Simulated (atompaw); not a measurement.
Plane-wave convergence, PAW (atompaw) potential for C (Z = 6)

| Property | Result |
| --- | --- |
| Element | C |
| Generator | atompaw 4.2.0.5 |
| Type | PAW |
| Functional | PBE |
| Relativity | non-relativistic |
| Frozen core | [He] |
| Valence charge | 4 |
| Reference configuration | 2s2 2p2 |
| Partial waves | 2s (bound): rc 2.20 bohr; 2s channel at 2.15 Ry: rc 1.05 bohr; 2p (bound): rc 2.20 bohr; 2p channel at 2.3 Ry: rc 2.05 bohr; 3d channel at 0.05 Ry: rc 2.20 bohr |
| Local potential | troulliermartins scheme with l = 3 at 0 Ry, radius 2.10 bohr |
| Core correction | smooth core density matched at 1.65 bohr |
| Augmentation charge | sinc compensation charge, radius 1.80 bohr; PAW radius 2.20 bohr; waves and projectors: custom polynom gramschmidtortho |

The pseudo-atom Hamiltonian at the reference potential is diagonalised in spherical Bessel functions j_l(qr) that vanish at 20 bohr, with q² up to the cutoff. All-electron valence levels (Ry): 2s -1.0098, 2p -0.3887.

How do the lowest levels (Ry) of each channel move with the cutoff, and are there ghosts?

| cutoff (Ry) | s #1 | s #2 | p #1 | d #1 | d #2 | f #1 | Σ f·Δε (mRy) |
| --- | --- | --- | --- | --- | --- | --- | --- |
| 8 | -1.0086 | -0.0128 | -0.3493 | 0.0725 | 0.1709 | 0.1168 | 81.1 |
| 10 | -1.0096 | -0.0131 | -0.3764 | 0.0725 | 0.1709 | 0.1168 | 25.1 |
| 12 | -1.0096 | -0.0135 | -0.3858 | 0.0725 | 0.1709 | 0.1168 | 6.1 |
| 15 | -1.0097 | -0.0138 | -0.3884 | 0.0725 | 0.1709 | 0.1168 | 0.9 |
| 18 | -1.0098 | -0.0140 | -0.3884 | 0.0725 | 0.1709 | 0.1168 | 0.6 |
| 21 | -1.0098 | -0.0142 | -0.3885 | 0.0725 | 0.1709 | 0.1168 | 0.5 |
| 400 | -1.0098 | -0.0143 | -0.3887 | 0.0725 | 0.1709 | 0.1168 | 0.0 |

Result: no extra level below or beside the all-electron valence levels (s, p, d, f tested); 10 mRy is reached at 12 Ry and 1 mRy at 15 Ry.

Cost: the atompaw run behind this took 0.39 s on one thread (processor not recorded).
